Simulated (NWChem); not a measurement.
|  | SMILES | formula | geometry optimised at |
|---|---|---|---|
| A | [Mo](=[S])(=[O])([OH])[F] | MoHSO2F | PBE0/def2-SVP |
| B | [GaH2][AsH2] | GaAsH4 | PBE-D3(BJ)/def2-SVP |
| C | [W](=[O])(=[O])=[O] | WO3 | PBE0/def2-SVP |
| D | [OH][ZrH2][OH] | ZrH4O2 | PBE0/def2-SVP |

### Question
Rank by dipole moment, lowest first, as NWChem gives it at r2SCAN/def2-SVP; def2 core potentials past Kr. Flexible species stand in one conformer each, which need not be the lowest.

### Answer
B (0.53 D), A (2.93 D), D (3.50 D), C (5.81 D)
